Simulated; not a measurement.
Program: an electronic-structure code. Geometries: PBE0-D4/def2-TZVP. ΔE: electronic, gas phase. CCSD(T)/CBS adds triple-zeta CCSD(T) − MP2 to the extrapolated MP2 energy (def2 sets, frozen cores). DFT in def2-TZVPP. B3LYP here is the variant with VWN-RPA as its local correlation; programs differ in this. For Ga outer-core shells are correlated without core-valence functions, which leaves a few kJ/mol of doubt a bond. Scalar relativity is left out up to krypton. One conformer a species, not always the lowest.

Consider the redistribution: `[SH][Ga]([Cl])[Cl]` + `CC(C)[NH][GaH][F]` → `CC(C)[NH][Ga]([Cl])[Cl]` + `[F][GaH][SH]`.

Is it downhill or uphill in electronic energy at CCSD(T)/CBS, and by how much? (An estimate is asked.)

The program gave: Downhill: ΔE = -3.6 kJ/mol.

What do these levels give: B3LYP-D4, B2PLYP, r2SCAN, HF/def2-TZVPP, MP2/def2-TZVPP, CCSD/def2-TZVPP, CCSD(T)/def2-TZVPP, HF/def2-QZVPP, SCS-MP2/def2-QZVPP, HF/CBS(def2), MP2/CBS(def2), CCSD/CBS(def2)? (An estimate is asked.)

The program gave: B3LYP-D4 -3.2, B2PLYP -4.3, r2SCAN -2.7, HF/def2-TZVPP -8.2, MP2/def2-TZVPP -3.8, CCSD/def2-TZVPP -4.7, CCSD(T)/def2-TZVPP -4.3, HF/def2-QZVPP -8.9, SCS-MP2/def2-QZVPP -4.5, HF/CBS(def2) -9.0, MP2/CBS(def2) -3.1, CCSD/CBS(def2) -4.0 kJ/mol.

Largest T1 diagnostic among the species: 0.014.

In def2-TZVPP, CCSD(T) changes the Hartree–Fock value by +3.9 kJ/mol (the triples alone add +0.4 kJ/mol) and MP2 changes it by +4.4 kJ/mol.

Wall times of runs on species here (5 to 15 atoms): PBE0-D4/def2-TZVPP single point (4 runs), 3.1 to 13 s each on 2 threads, plus one NVIDIA H100 GPU for 2 of the runs; PBE0-D4/def2-TZVP vibrational analysis (3 runs), 77 s to 4.8 min each on 2 threads, plus one NVIDIA H100 GPU for one of the runs. The processor was AMD EPYC 7R13 (where recorded). Some hosts and some GPUs were shared, and the program was a development build.
